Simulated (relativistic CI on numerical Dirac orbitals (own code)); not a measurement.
Radial Dirac CI calculation of Np2+.

Command:

```sh
python run_levels.py task.json out
```

Input:

```
atom Np  Z=93  charge=2  electrons=91
nucleus A=237  rms_radius_fm=5.7436
hamiltonian dirac-coulomb  breit=on  qed=on  c_scale=1
orbitals kli  potential=per-configuration
slater_scale 1
correlation none
mixing on
grid step=0.0125 r_max=86.5
scf mixing=0.001 start=green max_iterations=99 tolerance=2e-08 node_fill=0.05
configurations
  [Rn] 5f5
end
```

Output:

```
SCF 1: [Rn] 5f5
 iter      energy (Ha)   residual   last orbital (Ha)
    1    -28800.377328   2.95e+00     -2.36470
    2    -28800.534051   2.95e+00     -2.36210
    3    -28843.189658   7.29e-01     -1.26422
    4    -28844.203154   7.53e-01     -1.37849
    5    -28843.770831   5.87e-01     -1.28993
    6    -28843.453968   6.30e-01     -1.27823
    7    -28845.970853   2.32e-01     -1.49122
    8    -28845.962300   2.38e-01     -1.49321
    9    -28845.960218   2.39e-01     -1.49361
   10    -28846.151568   3.78e-02     -1.42617
   11    -28846.151456   4.31e-02     -1.42782
   12    -28846.151471   4.30e-02     -1.42751
   13    -28846.150700   3.19e-03     -1.38164
   14    -28846.151274   3.00e-03     -1.38741
   15    -28846.151012   1.82e-03     -1.38654
   16    -28846.150727   1.37e-03     -1.38489
   17    -28846.151024   1.58e-03     -1.38645
   18    -28846.151043   1.99e-04     -1.38577
   19    -28846.151014   4.67e-05     -1.38564
   20    -28846.151024   7.22e-05     -1.38569
   21    -28846.151016   1.95e-06     -1.38566
   22    -28846.151016   1.94e-06     -1.38566
   23    -28846.151016   6.86e-08     -1.38566
   24    -28846.151016   7.03e-08     -1.38566
   25    -28846.151016   7.20e-08     -1.38566
   26    -28846.151016   7.42e-08     -1.38566
   27    -28846.151016   7.51e-08     -1.38566
   28    -28846.151016   7.94e-08     -1.38566
   29    -28846.151016   7.94e-08     -1.38566
   30    -28846.151016   6.97e-08     -1.38566
   31    -28846.151016   6.57e-08     -1.38566
   32    -28846.151016   5.58e-08     -1.38566
   33    -28846.151016   4.58e-08     -1.38566
   34    -28846.151016   4.67e-08     -1.38566
   35    -28846.151016   4.66e-08     -1.38566
   36    -28846.151016   3.88e-08     -1.38566
   37    -28846.151016   3.04e-08     -1.38566
   38    -28846.151016   3.06e-08     -1.38566
   39    -28846.151016   1.72e-08     -1.38566
orbital energies (Ha): 5p3/2 -7.8981  5d3/2 -4.5031  5d5/2 -4.1899  6s -2.3840  6p1/2 -1.7222  6p3/2 -1.3857  5f5/2 -0.7211  5f7/2 -0.6891
configuration averages (Ha): Dirac-Coulomb, Breit, QED
  5f5                         -28846.151016   39.087134   27.579316
levels: no., configuration, term, J, E (cm-1), weight
   1 5f5                    6H*  5/2              0.0  0.85
   2 5f5                    6H*  7/2           1963.1  0.90
   3 5f5                    6H*  9/2           4029.5  0.93
   4 5f5                    6H*  11/2          6076.4  0.93
   5 5f5                    6F*  1/2           6428.3  0.90
   6 5f5                    6F*  3/2           6493.9  0.83
   7 5f5                    6F*  5/2           6915.6  0.73
   8 5f5                    6H*  13/2          8047.3  0.88
   9 5f5                    6F*  7/2           8628.2  0.82
  10 5f5                    6H*  15/2          9843.6  0.79
  11 5f5                    6F*  9/2          10743.9  0.88
  12 5f5                    6F*  11/2         12944.7  0.90
  13 5f5                    4G*  5/2          13585.6  0.36
  14 5f5                    4M*  15/2         14916.2  0.60
lowest total energy -28779.671845 Ha
end: converged
```

Against the reference input this run has: SCF mixing 0.001. The reference run ends at -28779.671845 Ha with Breit and QED terms. The iteration limit was 99 against 150. The change (SCF mixing 0.001) leaves the energy and the levels as they were.

With so few configurations and no correlation, terms lie too far apart (by 10 to 50 % or more near neutrality), their order can be wrong, and levels of other configurations are missing. Terms and fine structure of an open d or f shell near neutrality can be off by tens of per cent either way.

Run time about 0.56 s of CPU on one thread of Neoverse-N1 (shared host).
